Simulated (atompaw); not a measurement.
## Logarithmic derivatives: I (Z = 53), PAW (atompaw)

atompaw 4.2.0.5 input, output lines left out:

```
I 53
GGA-PBE scalarrelativistic loggrid 1500 logderivrange -15 5 501
5 5 4 0 0 0
5 0 1.75
5 1 5.25
0 0 0
c
c
c
v
v
c
c
v
v
c
v
2
1.65 1.55 1.35 1.00
n
n
y
0.3
n
custom polynom gramschmidtortho besselshape
bessel
0.95
1.35
0.90
1.05
1.65
1.65
```

The phase is arctan(r·u′/u) with u = r·R(r), unwrapped; energies in Ry, scanned from -15 to 5 Ry. A pole is an energy at which the radial function vanishes at the test radius. The pseudo phase is shifted by a multiple of π to meet the all-electron one at the reference energy, and phase errors are pseudo minus all-electron; the curves can meet again beyond the range given. Levels narrower than the energy grid can be missing from the lists of poles.

Problem. For each channel, where are the poles, and over which energies does the pseudopotential scatter like the atom?

Solution.

| channel | radius (bohr) | reference energy (Ry) | poles, all-electron | poles, pseudo | unbroken range about the reference energy with phases within 0.05 rad | phase error 1 Ry above the reference energy (rad) |
| --- | --- | --- | --- | --- | --- | --- |
| s | 1.66 | -1.29 | -13.19 | -13.19 | the whole range | -0.000 |
| p | 1.66 | -0.53 | -9.18 | -9.18 | the whole range | +0.000 |
| d | 1.66 | -3.72 | -3.11 | -3.11 | the whole range | +0.000 |

Phases in the s channel:

```
E (Ry)  all-electron  pseudo
-15.00         1.372   1.372
-14.04         1.326   1.326
-13.08        -1.635  -1.635
-12.12        -1.738  -1.738
-11.16        -1.763  -1.763
-10.20        -1.782  -1.782
 -9.24        -1.801  -1.801
 -8.28        -1.822  -1.822
 -7.32        -1.849  -1.849
 -6.36        -1.883  -1.883
 -5.40        -1.930  -1.930
 -4.44        -1.999  -1.999
 -3.48        -2.112  -2.112
 -2.52        -2.325  -2.325
 -1.56        -2.788  -2.788
 -0.60        -3.578  -3.578
  0.36        -4.127  -4.127
  1.32        -4.378  -4.379
  2.28        -4.508  -4.509
  3.24        -4.587  -4.588
  4.20        -4.641  -4.642
```

Run time: the atompaw run behind this took 2 s on one thread (processor not recorded).
